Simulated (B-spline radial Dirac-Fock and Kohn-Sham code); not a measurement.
**Electron momentum distribution of Fr⁸²⁺: Compton profiles**

System: francium as Fr⁸²⁺, configuration [He] 2s2 2p1.

The computed values come from an atomic code on a B-spline grid: the impulse approximation on Dirac-Fock orbitals of the configuration average with a finite nucleus. pz is in atomic units of momentum; subshell profiles are per electron, for a selection of subshells; open shells are spread over both j values by their weights.

```
 pz   J total  J 1s1/2   J 2s1/2   J 2p3/2
  7   0.07780  0.00793    0.0237    0.0153
 10   0.07037  0.00781    0.0202    0.0150
 15   0.05611  0.00751    0.0138    0.0140
 20   0.04271  0.00713   0.00829    0.0121
 30   0.02467  0.00618   0.00233   0.00752
 40   0.01619  0.00514  0.000869   0.00391
 60  0.009021  0.00326  0.000711  0.000896
100  0.003081  0.00118  0.000313  6.36e-05
```

Q: What is the peak value J(0), and which subshell contributes most to it?

A: J(0) = 0.08606. The 2s1/2 subshell gives the largest part, 64 %.

Mean momentum ⟨p⟩ by subshell (a.u.): 1s1/2 101, 2s1/2 37.4, 2p1/2 48.4, 2p3/2 40.5.
